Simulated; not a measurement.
Reactions of `[CH3][Ge][Cl]`.

Calculated with an electronic-structure code (gas phase, PBE0-D4/def2-TZVP geometries, no zero-point term in ΔE). CCSD(T)/CBS adds triple-zeta CCSD(T) − MP2 to the extrapolated MP2 energy (def2 sets, frozen cores). This one scheme is used for every species. Elements past krypton have def2 core potentials. For Cd, Ge outer-core shells are correlated without core-valence functions, which leaves a few kJ/mol of doubt a bond. Scalar relativity is left out up to krypton. One conformer a species, not always the lowest.

**Question.** Order these by ΔE at CCSD(T)/CBS, lowest first. (Best estimate.)
A. `[CH3][Ge][Cl]` + `BB(C)O` → `BB(C)OC` + `[Cl][GeH]`
B. `[CH3][Ge][Cl]` + H₂S → `[SH][Ge][Cl]` + CH₄
C. `[CH3][Ge][Cl]` + H₂O → `[CH3][Ge][OH]` + HCl
D. `[CH3][Ge][Cl]` + `[NH2][Cd][SH]` → `C[S][Cd][NH2]` + `[Cl][GeH]`

**Answer.** B (-116.8 kJ/mol), C (+44.8 kJ/mol), D (+76.1 kJ/mol), A (+99.3 kJ/mol).

Largest T1 diagnostic: 0.014, for `[CH3][Ge][OH]`.

Wall-clock times of runs on species here: PBE0-D4/def2-TZVP vibrational analysis (11 runs), 0.8 s to 2.5 min each. They ran on 2 to 4 threads of Arm Neoverse V1 or Arm Neoverse V2 (where recorded). Some shared hosts; development build.
